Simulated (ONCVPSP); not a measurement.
# Plane-wave convergence, ONCV potential for polonium

- Element: Po (Z = 84)
- Generator: ONCVPSP 4.0.1
- Type: optimised norm-conserving Vanderbilt (ONCV)
- Functional: BLYP
- Relativity: scalar-relativistic
- Frozen core: [Kr] 4d10 4f14
- Valence charge: 24
- Reference configuration: 5s2 5p6 5d10 6s2 6p3 (charge +1)
- Partial waves: 5s+6s: rc 1.20 bohr, ncon 4, nbas 8, qcut 8.8 1/bohr, 3 projectors, debl 1.9 Ha; 5p+6p: rc 1.60 bohr, ncon 3, nbas 6, qcut 8.4 1/bohr, 2 projectors; 5d: rc 1.80 bohr, ncon 4, nbas 9, qcut 9 1/bohr, 2 projectors, debl 0.4 Ha; f scattering state at 0.32 Ha: rc 1.80 bohr, ncon 4, nbas 8, qcut 5.7 1/bohr, 3 projectors, debl 1.9 Ha
- Local potential: polynomial inside 1.10 bohr (lpopt 4, dvloc0 0 Ha)
- Core correction: Teter function, fcfact 3.25, rcfact 1.05

In the d channel the program set the typed energies aside and used -1.526, 0.250 Ha.

Q: For each optimised wave give the share of its norm inside rc, the residual kinetic energy above qcut (Ha) and the cutoffs (Ha) for errors of 10, 1, 0.1 and 0.01 mHa per electron.

A:

```
         wave  norm inside rc  residual KE  10 mHa  1 mHa  0.1 mHa  0.01 mHa
           5s           0.925      3.3e-04    29.0   35.3     79.5     130.4
           6s           0.080      3.5e-04    27.9   35.4     57.4     141.2
s projector 3           0.041      2.9e-04    26.6   34.8     49.9      95.1
           5p           0.973      6.0e-07    16.9   21.3     24.6      27.6
           6p           0.097      1.3e-06    13.7   17.9     21.0      24.5
           5d           0.914      1.7e-07    22.4   27.6     32.0      35.4
d projector 2           0.094      8.7e-08    19.2   25.2     30.3      34.3
f projector 1           0.226      4.0e-03    14.2   31.2     78.1      90.1
f projector 2           0.134      2.5e-02    18.2   32.9     60.3      88.2
f projector 3           0.092      7.3e-02    21.4   37.6    116.5     133.2
```

The occupied waves need 35 Ha and 80 Ha for 1 and 0.1 mHa. Note: ghosts flagged at negative energy: s at -562.9 eV; GHOST(+) flags only above 600 eV. A true bound ghost makes a file unfit for plane-wave use.

Timing: the ONCVPSP run behind this needed 7.3 s on one thread (processor not recorded).
